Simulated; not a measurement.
Someone proposes this structure and relaxes it. Ge2H3O2, drawn as [O]=[Ge]([OH])[GeH2].

```xyz
7

O     -2.0818    -0.8061    -0.2898
O     -1.1496     2.1650    -0.3208
Ge     1.5197    -0.0444    -0.0407
Ge    -0.5928     0.4952    -0.1669
H     -2.2776    -1.1398     0.6560
H      2.2347    -0.9714    -1.0369
H      2.3474     0.3015     1.1992
```
Charge 0, spin multiplicity 2.

Problem. Where does a relaxation with PBE0/def2-TZVP, unrestricted take it?

Solution. After 20 energy evaluations the energy has fallen by 35.3 kcal/mol and the intended bonds are there. The end point (C1): minimum.

Final geometry:
Bonds (Å): O1–Ge4 1.767, O1–H5 0.962, O2–Ge4 1.633, Ge3–Ge4 2.413, Ge3–H6 1.541, Ge3–H7 1.535; angles (°): Ge4–O1–H5 113.6, Ge4–Ge3–H6 113.0, Ge4–Ge3–H7 112.6, H6–Ge3–H7 112.1, O1–Ge4–O2 120.1, O1–Ge4–Ge3 111.8, O2–Ge4–Ge3 127.8.

Another start of this set ends 34.8 kcal/mol lower at this level (bonds 2 Ge–H, 3 Ge–O, 1 H–O; C1). At the end point <S²> = 0.76. Bonds are judged by distance (1.2 times the sum of covalent radii, 1.32 for bridging hydrogen, 1.5 where pieces are held stiffly; atoms across a flat four-ring of two O, N, S or halogen bridges, and doubly bridged s-block atoms, are not joined).
